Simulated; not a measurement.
Ts, configuration [Rn] 5f14 6d9.75 7s2 7p5.25 (fractional occupations, a model configuration). All-electron calculation, scalar-relativistic Kohn-Sham, SOGGA, spin-polarised, spherical densities, finite nucleus; open shells are filled with parallel spins first (spin-orbit coupling, left out, can overturn this in heavy ions); Fermi nuclear charge, rms radius 6.13 fm (estimated from 0.836 A^(1/3) + 0.57 fm). Program: a radial shooting solver on a logarithmic mesh with Libxc functionals.

Local quantities along the radius. ELF = 1/(1 + alpha^2) is the electron localisation function; alpha = (tau - tau_W)/tau_unif compares the Pauli kinetic energy density with that of the uniform gas (summed over spins); r v_xc is r times the local exchange-correlation potential of spin up (hartree bohr); s = |grad rho|/(2 (3 pi^2)^(1/3) rho^(4/3)) is the reduced gradient. tau is taken from the large components.

| r (bohr) | ELF | alpha | r v_xc | s |
|---|---|---|---|---|
| 0.0009489 | 1.000 | 0.01644 | -0.2097 | 0.9862 |
| 0.001307 | 0.999 | 0.02312 | -0.2460 | 0.8858 |
| 0.001785 | 0.999 | 0.03417 | -0.2871 | 0.8190 |
| 0.002458 | 0.997 | 0.05507 | -0.3334 | 0.7813 |
| 0.003359 | 0.991 | 0.09639 | -0.3797 | 0.7739 |
| 0.004625 | 0.964 | 0.1921 | -0.4236 | 0.7932 |
| 0.006319 | 0.852 | 0.4175 | -0.4575 | 0.8193 |
| 0.008702 | 0.542 | 0.9194 | -0.4822 | 0.7803 |
| 0.01198 | 0.334 | 1.412 | -0.5149 | 0.5609 |
| 0.01637 | 0.454 | 1.096 | -0.6094 | 0.3241 |
| 0.02255 | 0.708 | 0.6418 | -0.7529 | 0.3069 |
| 0.0308 | 0.739 | 0.5941 | -0.8536 | 0.4200 |
| 0.04242 | 0.467 | 1.068 | -0.8782 | 0.4733 |
| 0.05841 | 0.388 | 1.255 | -0.9565 | 0.2397 |
| 0.0798 | 0.668 | 0.7049 | -1.175 | 0.2374 |
| 0.1099 | 0.553 | 0.8985 | -1.228 | 0.4069 |
| 0.1501 | 0.369 | 1.307 | -1.246 | 0.2183 |
| 0.2068 | 0.688 | 0.6741 | -1.507 | 0.2528 |
| 0.2847 | 0.461 | 1.082 | -1.391 | 0.5035 |
| 0.389 | 0.418 | 1.181 | -1.379 | 0.2051 |
| 0.5357 | 0.634 | 0.7593 | -1.545 | 0.3424 |
| 0.7318 | 0.443 | 1.121 | -1.405 | 0.4615 |
| 1.008 | 0.535 | 0.9330 | -1.350 | 0.4504 |
| 1.377 | 0.509 | 0.9826 | -1.244 | 0.5940 |
| 1.896 | 0.450 | 1.105 | -1.107 | 0.6834 |
| 2.611 | 0.573 | 0.8628 | -1.022 | 0.8207 |
| 3.567 | 0.574 | 0.8609 | -0.8515 | 1.324 |
| 4.912 | 0.268 | 1.651 | -0.5248 | 2.752 |
| 6.711 | 0.028 | 5.847 | -0.3639 | 7.114 |
| 9.242 | 0.000 | 45.23 | -0.1346 | 26.88 |

On this mesh the ELF has minima near r = 0.012, 0.050, 0.15, 0.33, 0.73, 1.9 bohr, which separate the shells, and maxima near 0.026 (0.76), 0.094 (0.68), 0.21 (0.69), 0.54 (0.63), 1.2 (0.55), 3.0 (0.61).

Time and hardware: the run behind this needed 0.42 s (wall time) on one thread (processor not recorded).
